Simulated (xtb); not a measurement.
Relaxation of H9Si4 (intended: SMILES [SiH3][SiH][SiH2][SiH3]; torsions set: Si1-Si2-Si3-Si4 = 120 deg, Si2-Si3-Si4-H11 = 180 deg). Method: GFN2-xTB (xtb).

```bash
xtb start.xyz --gfn 2 --chrg 0 --uhf 1 --ohess vtight --cycles 600 --iterations 500
```

```xyz
13

Si    -1.949497     2.049973    -0.970562
Si    -0.067918     0.734224    -1.026642
Si     1.015527    -0.175278     0.796947
Si     1.132284    -2.487118     0.799123
H     -2.191431     2.736296    -2.242669
H     -1.965010     3.103994     0.056783
H     -3.130971     1.221072    -0.701412
H      0.895855     1.294140    -2.007797
H      2.378301     0.391919     0.851372
H      0.444158     0.262633     2.090078
H      1.819412    -3.059144     1.956150
H     -0.209265    -3.079982     0.783936
H      1.828317    -2.992325    -0.385293
```

Output:

```
   -------------------------------------------------
          |                Calculation Setup                |
           -------------------------------------------------

          program call               : xtb start.xyz --gfn 2 --chrg 0 --uhf 1 --ohess vtight --cycles 600 --iterations 500
          coordinate file            : start.xyz


           -------------------------------------------------
          |                 G F N 2 - x T B                 |
           -------------------------------------------------

        Reference                      10.1021/acs.jctc.8b01176
      * Hamiltonian:
        H0-scaling (s, p, d)           1.850000    2.230000    2.230000
        zeta-weighting                 0.500000
      * Dispersion:
        s8                             2.700000
        a1                             0.520000
        a2                             5.000000
        s9                             5.000000
      * Repulsion:
        kExp                           1.500000    1.000000
        rExp                           1.000000
      * Coulomb:
        alpha                          2.000000
        third order                    shell-resolved
        anisotropic                    true
        a3                             3.000000
        a5                             4.000000
        cn-shift                       1.200000
        cn-exp                         4.000000
        max-rad                        5.000000


          ...................................................
          :                      SETUP                      :
          :.................................................:
          :  # basis functions                  49          :
          :  # atomic orbitals                  45          :
          :  # shells                           21          :
          :  # electrons                        25          :
          :  max. iterations                   500          :
          :  Hamiltonian                  GFN2-xTB          :
          :  restarted?                      false          :
          :  GBSA solvation                  false          :
          :  PC potential                    false          :
          :  electronic temp.          300.0000000     K    :
          :  accuracy                    1.0000000          :
          :  -> integral cutoff          0.2500000E+02      :
          :  -> integral neglect         0.1000000E-07      :
          :  -> SCF convergence          0.1000000E-05 Eh   :
          :  -> wf. convergence          0.1000000E-03 e    :
          :  Broyden damping             0.4000000          :
          :  net charge                          0          :
          :  unpaired electrons                  1          :
          ...................................................

 iter      E             dE          RMSdq      gap      omega  full diag
   1    -11.3888397 -0.113888E+02  0.538E+00    2.31       0.0  T
   2    -11.5124960 -0.123656E+00  0.316E+00    1.72       1.0  T
   3    -11.5156784 -0.318245E-02  0.175E+00    2.02       1.0  T
   4    -11.5176668 -0.198838E-02  0.987E-01    1.81       1.0  T
   5    -11.5187633 -0.109650E-02  0.289E-01    1.86       1.0  T
   6    -11.5187904 -0.270977E-04  0.182E-01    1.86       1.0  T
   7    -11.5187956 -0.520575E-05  0.757E-02    1.86       1.0  T
   8    -11.5188087 -0.130892E-04  0.464E-02    1.86       1.0  T
   9    -11.5188095 -0.818703E-06  0.273E-02    1.86       1.0  T
  10    -11.5188102 -0.711722E-06  0.139E-02    1.86       2.0  T
  11    -11.5188103 -0.858170E-07  0.718E-03    1.86       3.9  T
  12    -11.5188104 -0.105352E-06  0.233E-03    1.86      11.9  T
  13    -11.5188104 -0.543711E-08  0.108E-03    1.86      25.6  T
  14    -11.5188104 -0.344054E-08  0.279E-04    1.86      99.3  T
  15    -11.5188104 -0.128727E-09  0.141E-04    1.86     196.0  T

   *** convergence criteria satisfied after 15 iterations ***

         #    Occupation            Energy/Eh            Energy/eV
      -------------------------------------------------------------
         1        2.0000           -0.7680316             -20.8992
       ...           ...                  ...                  ...
         7        2.0000           -0.4207648             -11.4496
         8        2.0000           -0.4199452             -11.4273
         9        2.0000           -0.4194122             -11.4128
        10        2.0000           -0.3968706             -10.7994
        11        2.0000           -0.3747552             -10.1976
        12        2.0000           -0.3489591              -9.4957
        13        1.0000           -0.2832216              -7.7069 (HOMO)
        14                         -0.2147786              -5.8444 (LUMO)
        15                         -0.2068543              -5.6288
        16                         -0.1915509              -5.2124
        17                         -0.1837634              -5.0005
[...]
                xx          xy          yy          xz          yz          zz
 q only:        0.352       5.174      -1.802       0.431       1.232       1.450
  q+dip:       -0.068       4.207      -0.978       0.298      -0.166       1.046
   full:        0.115       5.133      -1.354      -0.475       0.749       1.239

           -------------------------------------------------
          |                Geometry Summary                 |
           -------------------------------------------------

      molecular mass/u    :      121.4134616
   center of mass at/Å    :       -0.0783447      -0.0214271      -0.0711087
  moments of inertia/u·Å² :        0.5212298E+02   0.6643355E+03   0.6978076E+03
rotational constants/cm⁻¹ :        0.3234204E+00   0.2537518E-01   0.2415800E-01

 * 12 selected distances

     #   Z          #   Z                                           value/Å
     1  14 Si       2  14 Si                                      2.2959343
     2  14 Si       3  14 Si                                      2.3032817
     3  14 Si       4  14 Si                                      2.3118618 (max)
     1  14 Si       5   1 H                                       1.4683790
     1  14 Si       6   1 H                                       1.4714419
     1  14 Si       7   1 H                                       1.4677511
     2  14 Si       8   1 H                                       1.4813242
     3  14 Si       9   1 H                                       1.4800957
     3  14 Si      10   1 H                                       1.4771770
     4  14 Si      11   1 H                                       1.4652285
     4  14 Si      12   1 H                                       1.4643095 (min)
     4  14 Si      13   1 H                                       1.4649045

 * 2 distinct bonds (by element types)

   Z      Z             #   av. dist./Å        max./Å        min./Å
   1 H   14 Si          9     1.4711790     1.4813242     1.4643095
  14 Si  14 Si          3     2.3036926     2.3118618     2.2959343

           -------------------------------------------------
          |               Frequency Printout                |
           -------------------------------------------------
 projected vibrational frequencies (cm⁻¹)
eigval :       -0.00    -0.00    -0.00     0.00     0.00     0.00
eigval :       11.28    28.69    54.54    58.29   107.84   279.70
eigval :      328.98   371.06   394.50   421.24   442.25   458.86
eigval :      470.92   535.54   549.57   567.66   656.68   776.62
eigval :      790.14   809.03   815.56   829.14   844.41   856.15
eigval :     2057.02  2070.92  2109.52  2161.47  2197.66  2205.94
eigval :     2229.72  2235.96  2241.05
 reduced masses (amu)
   1: 20.68   2: 23.41   3: 25.09   4: 24.65   5: 24.29   6: 24.84   7: 20.79   8:  2.77
   9:  4.82  10: 22.89  11: 24.65  12:  4.42  13:  4.30  14: 18.40  15:  4.18  16:  4.93
  17:  5.81  18: 10.41  19: 25.05  20: 21.91  21:  4.33  22:  4.02  23:  4.93  24:  3.27
  25:  3.19  26:  2.06  27:  1.84  28:  1.80  29:  1.81  30:  2.06  31:  1.85  32:  1.92
  33:  1.78  34:  1.98  35:  1.88  36:  1.65  37:  2.06  38:  1.89  39:  1.62
 IR intensities (km·mol⁻¹)
   1:  0.02   2:  0.01   3:  0.00   4:  0.00   5:  0.02   6:  0.00   7:  0.16   8:  0.02
   9:  0.25  10:  0.86  11:  0.18  12: 11.22  13: 23.77  14:  3.05  15: 63.07  16: 76.81
  17:  0.66  18:  9.91  19:  1.81  20:  8.54  21: 30.04  22:******  23:142.86  24:******
  25: 85.98  26:154.12  27:118.77  28:128.81  29: 63.17  30:246.15  31:211.90  32:291.13
  33:274.37  34:362.60  35:326.92  36:245.91  37:440.01  38:378.72  39:213.53
 Raman intensities (Ä⁴*amu⁻¹)
   1:  0.00   2:  0.00   3:  0.00   4:  0.00   5:  0.00   6:  0.00   7:  0.00   8:  0.00
   9:  0.00  10:  0.00  11:  0.00  12:  0.00  13:  0.00  14:  0.00  15:  0.00  16:  0.00
Molecule has no symmetry elements
It seems to be the C1 point group
  17:  0.00  18:  0.00  19:  0.00  20:  0.00  21:  0.00  22:  0.00  23:  0.00  24:  0.00
  25:  0.00  26:  0.00  27:  0.00  28:  0.00  29:  0.00  30:  0.00  31:  0.00  32:  0.00
  33:  0.00  34:  0.00  35:  0.00  36:  0.00  37:  0.00  38:  0.00  39:  0.00
 output can be read by thermo (or use thermo option).
 writing <g98.out> molden fake output.
 recommended (thermochemical) frequency scaling factor: 1.0
           -------------------------------------------------
          |             Thermodynamic Functions             |
           -------------------------------------------------

c1  symmetry found (for desy threshold:  0.10E+00) used in thermo

          ...................................................
          :                      SETUP                      :
          :.................................................:
          :  # frequencies                          33      :
          :  # imaginary freq.                       0      :
          :  linear?                             false      :
          :  only rotor calc.                    false      :
          :  symmetry                               c1      :
          :  rotational number                       1      :
          :  scaling factor                  1.0000000      :
          :  rotor cutoff                   50.0000000 cm⁻¹ :
          :  imag. cutoff                  -20.0000000 cm⁻¹ :
          :.................................................:

    mode    ω/cm⁻¹     T·S(HO)/kcal·mol⁻¹    T·S(FR)/kcal·mol⁻¹   T·S(vib)
   ------------------------------------------------------------------------
       1     11.28    -2.31729 (  0.26%)    -1.49679 ( 99.74%)    -1.49891
       2     28.69    -1.76441 (  9.78%)    -1.22072 ( 90.22%)    -1.27390
       3     54.54    -1.38507 ( 58.61%)    -1.03060 ( 41.39%)    -1.23834
       4     58.29    -1.34592 ( 64.88%)    -1.01092 ( 35.12%)    -1.22826
       5    107.84    -0.98611 ( 95.58%)    -0.82875 (  4.42%)    -0.97916
       6    279.70    -0.45782 ( 99.90%)    -0.54648 (  0.10%)    -0.45791
   ------------------------------------------------------------------------

   temp. (K)  partition function   enthalpy   heat capacity  entropy
                                   cal/mol     cal/K/mol   cal/K/mol   J/K/mol
 298.15  VIB  0.370E+05             4974.979     27.737     32.290
         ROT  0.376E+06              888.752      2.981     28.489
         INT  0.139E+11             5863.731     30.718     60.779
         TR   0.129E+28             1481.254      4.968     40.278
         TOT                        7344.9851    35.6862   101.0573   422.8238

       T/K    H(0)-H(T)+PV         H(T)/Eh          T*S/Eh         G(T)/Eh
   ------------------------------------------------------------------------
    298.15    0.117050E-01    0.822551E-01    0.480156E-01    0.342395E-01
   ------------------------------------------------------------------------

         :::::::::::::::::::::::::::::::::::::::::::::::::::::
         ::                  THERMODYNAMIC                  ::
         :::::::::::::::::::::::::::::::::::::::::::::::::::::
         :: total free energy         -11.386024094803 Eh   ::
         ::.................................................::
         :: total energy              -11.420263640399 Eh   ::
         :: zero point energy           0.070550155522 Eh   ::
         :: G(RRHO) w/o ZPVE           -0.036310609926 Eh   ::
         :: G(RRHO) contrib.            0.034239545596 Eh   ::
         :::::::::::::::::::::::::::::::::::::::::::::::::::::

optimized geometry written to: xtbopt.xyz


           -------------------------------------------------
          | TOTAL ENERGY              -11.420263640399 Eh   |
          | TOTAL ENTHALPY            -11.338008506064 Eh   |
          | TOTAL FREE ENERGY         -11.386024094803 Eh   |
          | GRADIENT NORM               0.000302870625 Eh/α |
          | HOMO-LUMO GAP               1.815530119153 eV   |
           -------------------------------------------------
```

xtb reports convergence, with a final gradient norm of 0.00030 Eh/bohr and no imaginary frequencies: a shallow minimum, whose softest mode lies at 11 cm⁻¹.
